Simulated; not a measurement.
Kinetic energies: the exact non-interacting value of the Kohn-Sham orbitals and orbital-free approximations, in hartree. Species: Cu+ [Ar] 3d10; Re2+ [Xe] 4f14 5d5; Li+ [He]. Method: non-relativistic Kohn-Sham, r2SCAN, spin-polarised, spherical densities, point nucleus; meta-GGA in the generalised Kohn-Sham scheme; computed with a radial shooting solver on a logarithmic mesh with Libxc functionals. Every spin shell is full or empty, so the densities are truly spherical. Functionals are evaluated on that one density, not self-consistently.

functional          Cu+     Re2+      Li+
exact           1639.05  15784.0  7.24545
Thomas-Fermi     1533.6    15036   6.5369
von Weizsacker   819.07   5717.6   7.2455
TF + vW          2352.7    20753   13.782
TF + vW/5        1697.4    16179   7.9860
LC94             1637.1    15783   7.3132
APBEK            1638.6    15788   7.3057
Perdew 92        1624.8    15672   7.3436
Thakkar          1630.0    15660   7.3322
Pearson          1617.3    15645   6.9872
LKT              2027.5    18358   11.642
PG1              1946.9    17791   11.097
DePristo-Kress   1635.7    15750   7.3400
Ernzerhof        1631.1    15705   7.5994

Time and hardware: 3 timed runs behind this took 0.05 to 0.19 s of wall time each, on one thread (processor not recorded).
